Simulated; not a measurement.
Mo0.5+, 41.5 electrons, occupied as [Kr] 5s(up 0.5, down 0.5) 4d(up 2.75, down 1.75) (fractional occupations, a model configuration). Method: scalar-relativistic Kohn-Sham, SCAN, spin-polarised, spherical densities, finite nucleus; meta-GGA in the generalised Kohn-Sham scheme; Fermi nuclear charge, rms radius 4.4091 fm; computed with a radial shooting solver on a logarithmic mesh with Libxc functionals.

Radial electron density D(r) = 4 pi r^2 rho(r):

r (bohr),D(r) (e/bohr),spin D(r)
0.00508,13.01,-0.0000394
0.005866,16.02,-0.0000491
0.006829,19.73,-0.0000616
0.007887,23.75,-0.0000759
0.009109,28.21,-0.0000933
0.01052,32.99,-0.000114
0.01215,37.89,-0.000141
0.01403,42.65,-0.000174
0.0162,46.92,-0.000216
0.01871,50.32,-0.000274
0.02179,52.56,-0.000356
0.02516,53.14,-0.000462
0.02906,52.22,-0.000602
0.03356,50.11,-0.000773
0.03875,47.52,-0.000953
0.04476,45.46,-0.00108
0.05169,45.01,-0.00100
0.05969,46.95,-0.000454
0.06949,51.66,0.00116
0.08026,57.62,0.00440
0.09269,63.07,0.0103
0.107,65.74,0.0200
0.1236,64.04,0.0341
0.1428,58.07,0.0530
0.1649,50.00,0.0757
0.1904,43.30,0.0995
0.2217,40.83,0.120
0.256,43.30,0.128
0.2957,47.84,0.120
0.3415,50.24,0.0941
0.3943,47.26,0.0546
0.4554,38.88,0.0152
0.526,28.02,-0.00478
0.6074,18.62,0.0163
0.7071,12.91,0.0928
0.8167,11.33,0.218
0.9432,11.49,0.371
1.089,11.38,0.515
1.258,10.06,0.603
1.453,7.837,0.614
1.678,5.495,0.556
1.938,3.641,0.460
2.256,2.322,0.341
2.605,1.546,0.227
3.009,1.044,0.132
3.475,0.6842,0.0643
4.013,0.4139,0.0231
4.634,0.2215,0.00376
5.352,0.1013,-0.00209
6.181,0.03852,-0.00219
7.196,0.01103,-0.00104
8.31,0.002640,-0.000342
9.597,0.0004839,-0.0000803

D(r) has 4 maxima, at r = 0.0248, 0.109, 0.341, 1.01 bohr, and minima at 0.0497, 0.220, 0.843 bohr, inside which lie 2.03, 11.10, 29.28 electrons.

Time and hardware: the calculation behind this took 0.18 s on one thread (processor not recorded).
